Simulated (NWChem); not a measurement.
Species: AlNH4OF2; SMILES of its parts N.[Al]([F])([OH])[F]

```xyz
9

Al    -0.0055     0.1383     0.2186
F      1.4267    -0.4689     0.8766
F     -1.4046    -0.5558     0.8614
O     -0.0529     1.7769    -0.3273
H     -0.0842     2.5188     0.2940
N      0.0311    -0.7017    -1.6194
H     -0.8023    -0.4249    -2.1578
H      0.0600    -1.7305    -1.5914
H      0.8549    -0.3781    -2.1462
```
Atoms are numbered in this order, from 1.

This is a stationary point of PBE-D3(BJ)/def2-SVP (NWChem), point group Cs. 

### Question
Is it a minimum? If not, what does it relax to?

### Answer
No. It has an imaginary frequency of 149i cm⁻¹. Following that mode (on a finer grid) lowers the energy by 1.2 kcal/mol and ends, with real frequencies alone, at point group Cs:
```xyz
9

Al    -0.0528     0.0869     0.2395
F      1.2431    -0.6844     1.0026
F     -1.5730    -0.4223     0.7748
O      0.1433     1.7149    -0.3125
H      0.1597     2.4684     0.2950
N      0.0199    -0.7364    -1.5986
H     -0.8487    -1.2360    -1.8334
H      0.8087    -1.3899    -1.6988
H      0.1461     0.0378    -2.2673
```
